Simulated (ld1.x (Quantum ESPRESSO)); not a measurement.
## Logarithmic derivatives: radium (Ra), PAW

```json
{"Element": "Ra (Z = 88)", "Generator": "ld1.x (Quantum ESPRESSO) 7.5", "Type": "PAW", "Functional": "PBEsol", "Relativity": "scalar-relativistic", "Frozen core": "[Xe] 4f14 5d10", "Valence charge": "10", "Reference configuration": "6s2 6p6 6d0 7s2 7p0", "Partial waves": "6s (bound): rcut 2.65, rcutus 2.95 bohr; 7s (bound): rcut 2.65, rcutus 2.95 bohr; 6p (bound): rcut 3.45, rcutus 4.35 bohr; 7p (bound, empty): rcut 3.45, rcutus 4.35 bohr; 6d (bound, empty): rcut 4.35, rcutus 4.65 bohr; 6d channel at 3.25 Ry: rcut 4.35, rcutus 4.65 bohr", "Local potential": "all-electron potential smoothed inside 2.70 bohr (lloc = -1)", "Core correction": "Bessel-smoothed model core, default radius (core density twice the valence density)", "Augmentation charge": "BG, radius 2.40 bohr"}
```

The phase is arctan(r·u′/u) with u = r·R(r), unwrapped; energies in Ry, scanned from -5 to 5 Ry. A pole is an energy at which the radial function vanishes at the test radius. The pseudo phase is shifted by a multiple of π to meet the all-electron one at the reference energy, and phase errors are pseudo minus all-electron; the curves can meet again beyond the range given. Levels narrower than the energy grid can be missing from the lists of poles.

```tsv
channel	radius (bohr)	reference energy (Ry)	poles, all-electron	poles, pseudo	unbroken range about the reference energy with phases within 0.05 rad	phase error 1 Ry above the reference energy (rad)
s	5.04	-0.24	0.19, 2.58	0.19, 2.59	below 4.0	+0.000
p	5.04	-0.07	-1.21, 0.80, 3.44	-1.21, -0.81, 0.62, 3.85	-0.6 to 0.1	-0.084
d	5.04	-0.10	0.11, 1.89, 4.81	0.10, 1.81, 4.36	below 0.6	-0.256
```

The ghost test of this file was not conclusive. Its overlap operator is not positive definite in a basis up to 400 Ry (lowest eigenvalue p -0.56), so the file is unfit for use: the generalised eigenproblem breaks down once the basis is large enough, and its test numbers describe a broken file.

Phases in the d channel:

```json
{"E (Ry)": "-5.00", "all-electron": "1.481", "pseudo": "1.481"}
{"E (Ry)": "-4.74", "all-electron": "1.479", "pseudo": "1.479"}
{"E (Ry)": "-4.48", "all-electron": "1.476", "pseudo": "1.476"}
{"E (Ry)": "-4.22", "all-electron": "1.473", "pseudo": "1.473"}
{"E (Ry)": "-3.96", "all-electron": "1.470", "pseudo": "1.470"}
{"E (Ry)": "-3.70", "all-electron": "1.466", "pseudo": "1.466"}
{"E (Ry)": "-3.44", "all-electron": "1.462", "pseudo": "1.462"}
{"E (Ry)": "-3.18", "all-electron": "1.458", "pseudo": "1.458"}
{"E (Ry)": "-2.92", "all-electron": "1.452", "pseudo": "1.453"}
{"E (Ry)": "-2.66", "all-electron": "1.447", "pseudo": "1.447"}
{"E (Ry)": "-2.40", "all-electron": "1.440", "pseudo": "1.440"}
{"E (Ry)": "-2.14", "all-electron": "1.432", "pseudo": "1.432"}
{"E (Ry)": "-1.88", "all-electron": "1.422", "pseudo": "1.422"}
{"E (Ry)": "-1.62", "all-electron": "1.409", "pseudo": "1.409"}
{"E (Ry)": "-1.36", "all-electron": "1.393", "pseudo": "1.393"}
{"E (Ry)": "-1.10", "all-electron": "1.370", "pseudo": "1.370"}
{"E (Ry)": "-0.84", "all-electron": "1.335", "pseudo": "1.335"}
{"E (Ry)": "-0.58", "all-electron": "1.269", "pseudo": "1.269"}
{"E (Ry)": "-0.32", "all-electron": "1.059", "pseudo": "1.058"}
{"E (Ry)": "-0.06", "all-electron": "-1.122", "pseudo": "-1.123"}
{"E (Ry)": "0.20", "all-electron": "-1.661", "pseudo": "-1.665"}
{"E (Ry)": "0.46", "all-electron": "-1.858", "pseudo": "-1.875"}
{"E (Ry)": "0.72", "all-electron": "-2.348", "pseudo": "-2.501"}
{"E (Ry)": "0.98", "all-electron": "-4.046", "pseudo": "-4.192"}
{"E (Ry)": "1.24", "all-electron": "-4.493", "pseudo": "-4.533"}
{"E (Ry)": "1.50", "all-electron": "-4.620", "pseudo": "-4.642"}
{"E (Ry)": "1.76", "all-electron": "-4.687", "pseudo": "-4.703"}
{"E (Ry)": "2.02", "all-electron": "-4.736", "pseudo": "-4.749"}
{"E (Ry)": "2.28", "all-electron": "-4.782", "pseudo": "-4.793"}
{"E (Ry)": "2.54", "all-electron": "-4.839", "pseudo": "-4.851"}
{"E (Ry)": "2.80", "all-electron": "-4.941", "pseudo": "-4.953"}
{"E (Ry)": "3.06", "all-electron": "-5.275", "pseudo": "-5.288"}
{"E (Ry)": "3.32", "all-electron": "-7.062", "pseudo": "-7.066"}
{"E (Ry)": "3.58", "all-electron": "-7.599", "pseudo": "-7.613"}
{"E (Ry)": "3.84", "all-electron": "-7.721", "pseudo": "-7.741"}
{"E (Ry)": "4.10", "all-electron": "-7.777", "pseudo": "-7.805"}
{"E (Ry)": "4.36", "all-electron": "-7.812", "pseudo": "-7.854"}
{"E (Ry)": "4.62", "all-electron": "-7.838", "pseudo": "-7.911"}
{"E (Ry)": "4.88", "all-electron": "-7.859", "pseudo": "-8.033"}
```

The calculation behind this took 2.2 s on one thread (processor not recorded).
